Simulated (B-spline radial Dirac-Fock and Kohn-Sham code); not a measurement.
# EELS cross sections of the Lr M5 (3d5/2) edge

System: the Lr atom, configuration [Rn] 5f14 7s2 7p1. The computed values come from a radial finite-basis atomic code: the first Born approximation with generalised oscillator strengths from a Dirac-Hartree-Slater potential (longitudinal and transverse terms; continuum final states only, so no white lines or fine structure). The edge is taken at 4880.1 eV (orbital energy of the model).

The run's input, task.json:

```json
{"items": [{
  "Z": 103,
  "q": 0,
  "cfg": [[1, 0, 2], [2, 0, 2], [2, 1, 6], [3, 0, 2], [3, 1, 6], [3, 2, 10], [4, 0, 2], [4, 1, 6], [4, 2, 10], [4, 3, 14], [5, 0, 2], [5, 1, 6], [5, 2, 10], [5, 3, 14], [6, 0, 2], [6, 1, 6], [7, 0, 2], [7, 1, 1]],
  "A": 266,
  "rrms": 5.9465,
  "do": "eels",
  "beams": [[60, 5], [60, 10], [60, 20], [60, 50], [80, 5], [80, 100], [100, 10], [100, 20], [100, 50], [120, 100], [200, 5], [200, 100], [300, 5], [300, 50]]
}]}
```

Command: `python xray2_run.py task.json out`

Edge shape dσ/dE in barn per eV:

| E − edge (eV) | 200 kV, 5 mrad | 200 kV, 100 mrad | 300 kV, 50 mrad |
| --- | --- | --- | --- |
| 1 | 0.00130 | 0.0587 | 0.0367 |
| 3 | 0.00268 | 0.0982 | 0.0671 |
| 6 | 0.00592 | 0.190 | 0.139 |
| 10 | 0.0107 | 0.325 | 0.243 |
| 15 | 0.0146 | 0.435 | 0.330 |
| 20 | 0.0167 | 0.496 | 0.377 |
| 30 | 0.0194 | 0.571 | 0.436 |
| 40 | 0.0207 | 0.612 | 0.468 |
| 50 | 0.0211 | 0.625 | 0.477 |
| 65 | 0.0210 | 0.626 | 0.478 |
| 80 | 0.0209 | 0.626 | 0.478 |
| 100 | 0.0205 | 0.622 | 0.474 |
| 125 | 0.0199 | 0.614 | 0.466 |
| 150 | 0.0194 | 0.607 | 0.459 |
| 200 | 0.0183 | 0.587 | 0.442 |
| 250 | 0.0174 | 0.568 | 0.426 |
| 300 | 0.0164 | 0.549 | 0.411 |

For the first setting the maximum lies 50 eV above the edge, a delayed edge: the centrifugal barrier keeps slow electrons of high angular momentum away from the core. The intensity 300 eV above the edge is 78 % of the maximum.
